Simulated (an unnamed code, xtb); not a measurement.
One start, two levels: H4O3Si2 (intended: SMILES O[SiH]1O[SiH2]O1), torsions set: H6-O1-Si2-O3 = 0 deg.

```xyz
9

O     -1.2333     1.4237    -1.2038
Si    -0.5941    -0.1229    -0.8222
O      1.0878    -0.0290    -0.4976
Si     0.7387    -0.4553     1.1284
O     -0.9446    -0.5467     0.8025
H     -0.4560     2.0347    -1.1463
H     -0.9430    -1.1768    -1.7868
H      1.2943    -1.7729     1.4723
H      1.0501     0.6451     2.0534
```
Charge 0, spin multiplicity 1.

With GFN2-xTB (xtb) the first stationary point (minimum) lies 11.0 kcal/mol below the start; the intended bonds are there; point group Cs.

### Question
What does PBE0/def2-TZVP, restricted in the unnamed code give from the same start?

### Answer
The same connectivity: the first stationary point (minimum) lies 9.09 kcal/mol below the start; the intended bonds are there; point group Cs.
Distances (Å): O1–Si2 1.619, O1–H6 0.959, Si2–O3 1.673, Si2–O5 1.673, Si2–H7 1.468, O3–Si4 1.672, Si4–O5 1.672, Si4–H8 1.479, Si4–H9 1.481; angles (°): Si2–O1–H6 119.4, O1–Si2–O3 116.1, O1–Si2–O5 116.1, O1–Si2–H7 105.4, O3–Si2–O5 89.8, O3–Si2–H7 114.8, O5–Si2–H7 114.8, Si2–O3–Si4 90.1, O3–Si4–O5 89.9, O3–Si4–H8 113.6, O3–Si4–H9 113.6, O5–Si4–H8 113.6, O5–Si4–H9 113.6, H8–Si4–H9 111.0 (the first ones only).  Bonds are judged by distance (1.2 times the sum of covalent radii, 1.32 for bridging hydrogen, 1.5 where pieces are held stiffly; atoms across a flat four-ring of two O, N, S or halogen bridges, and doubly bridged s-block atoms, are not joined).
